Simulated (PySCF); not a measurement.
**Two-component Hartree-Fock for Pu⁵⁰⁺ (plutonium, charge +50)**

Start: [Kr] 4d8; 4d3/2 filled at m_j = -3/2, -1/2, +1/2, +3/2; 4d5/2 filled at m_j = -1/2, +1/2, +3/2, +5/2. Calculated with PySCF 2.14 in an even-tempered Gaussian basis (16 s from 7.4 bohr⁻², ratio 2.8; 14 p from 9.6 bohr⁻², ratio 2.8; 9 d from 9.6 bohr⁻², ratio 2.8; 3 f from 41 bohr⁻², ratio 3): generalised Hartree-Fock with the X2C-1e Hamiltonian and a Gaussian nucleus; one run each with spin-orbit coupling (SO) switched off, then screened by Boettger's factors.

```csv
spinor shell,electrons,"ε, spin-free (eV)","ε, screened SO (eV)",weight of nominal j (screened SO),"rms radius, screened SO (bohr)"
1s1/2,2,-125050.3,-124958.6,1.000,0.0148
2s1/2,2,-25763.3,-25733.3,1.000,0.0599
2p1/2,2,-21743.2,-24900.0,1.000,0.0501
2p3/2,4,-21743.2,-20636.6,1.000,0.0599
3s1/2,2,-8432.5,-8422.1,1.000,0.152
3p1/2,2,-7299.0,-8047.5,1.000,0.144
3p3/2,4,-7299.0,-7026.4,1.000,0.163
3d3/2,4,-6334.2,-6454.9,1.000,0.140
3d5/2,6,-6334.2,-6246.4,1.000,0.145
4s1/2,2,-3740.0,-3736.2,1.000,0.314
4p1/2,2,-3325.3,-3571.6,1.000,0.312
4p3/2,4,-3325.3,-3233.6,1.000,0.347
4d3/2,4,-2951.5,-2988.5,0.998,0.328
4d5/2,4,-2951.5,-2923.2,0.999,0.337
```

```csv
quantity,spin-free,screened SO
E (hartree),-27788.82530,-27889.12235
M_J,4,4
⟨J²⟩,20.000,20.001
⟨L²⟩,12.000,13.509
⟨S²⟩,2.000,1.945
```

Each row is a mean over spinors that exchange with the open shell spreads.

Breit and QED terms are absent; they matter most for the inner s and p1/2 levels.

Densities and radii are taken from the X2C orbitals without a picture-change correction, which distorts them close to the nucleus.

Without spin-orbit coupling the j labels of p, d and f shells carry no meaning; the spin-free column gives the mean over the occupied spinors of each nl shell.

Of two timed runs behind this, the shorter took 6.6 s of wall time and the longer 15 s, on one thread of Arm Neoverse V2. The hosts were shared with other jobs. Work shared with other runs, such as the integrals, isn't counted.
